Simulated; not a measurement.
Reactions of `[AlH2][SiH]([SiH3])[SiH3]`.

Gas-phase electronic energies from the program, PBE0-D4/def2-TZVP geometries. CCSD(T)/CBS adds triple-zeta CCSD(T) − MP2 to the extrapolated MP2 energy (def2 sets, frozen cores). This one scheme is used for every species, atoms too. DFT in def2-TZVPP. B3LYP here is the variant with VWN-RPA as its local correlation; programs differ in this. No spin–orbit coupling; open shells (•) take unrestricted orbitals. Spin–orbit coupling would lower the free atoms: a little for Al, Si. For Br outer-core shells are correlated without core-valence functions, so the limit isn't a true one: a few kJ/mol of doubt a bond, and 10 to 20 or more in all where bonds break to atoms. Scalar relativity is left out up to krypton. Each species was taken in one conformer, which may not be the lowest. Close contacts that the SMILES don't draw, and that count in the energies: Cl···Al 2.56 Å in `[AlH2][SiH]([SiH3])CCl`.

| reaction | r2SCAN-D4 (kcal/mol) | B3LYP-D4 (kcal/mol) | CCSD(T)/CBS(def2) (kcal/mol) |
| --- | --- | --- | --- |
| `[AlH2][SiH]([SiH3])[SiH3]` + H₂ → `[SiH3][SiH2][SiH3]` + `[AlH3]` | 3.2 | 0.8 | 1.7 |
| `[AlH2][SiH]([SiH3])[SiH3]` + `O=C=NCF` → `O=C=[N][AlH2]` + `FC[SiH]([SiH3])[SiH3]` | -35.0 | -36.8 | -36.8 |
| `[AlH2][SiH]([SiH3])[SiH3]` + `C=C[SiH](F)F` → `C=C[Si](F)(F)[SiH3]` + `[AlH2][SiH2][SiH3]` | 6.5 | 5.6 | 7.0 |
| `[AlH2][SiH]([SiH3])[SiH3]` + `CCl` → `[AlH2][SiH]([SiH3])CCl` + SiH₄ | 3.2 | 3.1 | 2.5 |
| `[AlH2][SiH]([SiH3])[SiH3]` → `[SiH3][Al]([SiH3])[SiH3]` | 2.0 | 1.9 | 2.0 |
| `[AlH2][SiH]([SiH3])[SiH3]` + `C=C([SiH3])CCl` → `[AlH2][SiH]([SiH3])CCl` + `C=C([SiH3])[SiH3]` | -4.1 | -4.0 | -4.9 |
| `[AlH2][SiH]([SiH3])[SiH3]` → Al• + 9 H• + 3 Si• | 854.8 | 852.5 | 856.0 |
| `[AlH2][SiH]([SiH3])[SiH3]` + `C=O` → `O=C[SiH]([SiH3])[SiH3]` + `[AlH3]` | 9.8 | 8.4 | 10.1 |
| `[AlH2][SiH]([SiH3])[SiH3]` + `ClC(Br)Br` → `[SiH3]C(Br)Br` + `[AlH2][SiH]([SiH3])Cl` | -33.6 | -35.0 | -36.0 |
| `[AlH2][SiH]([SiH3])[SiH3]` + `C[Si](O)(F)F` → `C[Si](F)(F)[O][AlH2]` + `[SiH3][SiH2][SiH3]` | -33.3 | -35.5 | -34.4 |

Largest T1 diagnostic: 0.018, for Al•.

Wall-clock times of runs on species here (2 to 14 atoms): PBE0-D4/def2-TZVPP single point (23 runs), 0.05 to 6.5 s each on 2 to 4 threads, plus one NVIDIA H100 GPU for 2 of the runs; CCSD(T)/def2-TZVPP single point (23 runs), 0.1 s to 8.1 min each on 2 to 4 threads, plus one NVIDIA H100 GPU for 3 of the runs. They ran on various AMD EPYC, Arm Neoverse and Intel Xeon processors (where recorded). Some hosts and some GPUs were shared, so the times are rough. The program was a development build.
